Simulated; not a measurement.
Ionisation ladder of mercury, from Hg I to Hg VII. Each ion is in the ground configuration listed by NIST, and IE = E(next ion) - E(this ion). Method: scalar-relativistic Kohn-Sham, SCAN, spin-polarised, spherical densities, finite nucleus; open shells are filled with parallel spins first (spin-orbit coupling, left out, can overturn this in heavy ions); meta-GGA in the generalised Kohn-Sham scheme; Fermi nuclear charge, rms radius 5.4648 fm; computed with a radial shooting solver on a logarithmic mesh with Libxc functionals.

| species | configuration | E (hartree) | IE, Delta-SCF (eV) | -e(HOMO) (eV) | HOMO | IE, NIST (eV) | kind | error (eV) |
|---|---|---|---|---|---|---|---|---|
| Hg I | [Hg] | -19620.9674 | 10.637 | 7.339 | 6s | 10.438 | exp. | +0.199 |
| Hg II | [Xe] 4f14 5d10 6s1 | -19620.5765 | 19.340 | 15.535 | 6s up | 18.757 | exp. | +0.583 |
| Hg III | [Xe] 4f14 5d10 | -19619.8657 | 35.548 | 29.030 | 5d | 34.49 | exp. | +1.058 |
| Hg IV | [Xe] 4f14 5d9 | -19618.5594 | 49.246 | 42.251 | 5d down | 48.6 | exp. | +0.696 |
| Hg V | [Xe] 4f14 5d8 | -19616.7496 | 63.780 | 56.401 | 5d down | 61.2 | exp. | +2.580 |
| Hg VI | [Xe] 4f14 5d7 | -19614.4058 | 79.027 | 71.326 | 5d down | 76.6 | exp. | +2.427 |
| Hg VII | [Xe] 4f14 5d6 | -19611.5016 | 94.722 | 86.872 | 5d down | 93 | exp. | +1.722 |

Reference values: NIST Atomic Spectra Database (exp. = measured, semi-emp. = semi-empirical, theory = theoretical value adopted there). Errors are taken from the NIST values before rounding. The ionisation energy per charge of the ion left behind rises most, in proportion, at Hg III ([Xe] 4f14 5d10), from 9.670 to 11.849 eV. Against the entries that are not theoretical the mean signed error is +2.7 % and the largest +4.2 %. Open shells are spherical and high-spin; term and fine-structure splittings are not resolved. Spin-orbit splitting is averaged out at the scalar-relativistic level.

Cost: 8 timed runs behind this took 0.25 to 3.3 s of wall time each (median 0.27 s), on one thread (processor not recorded).
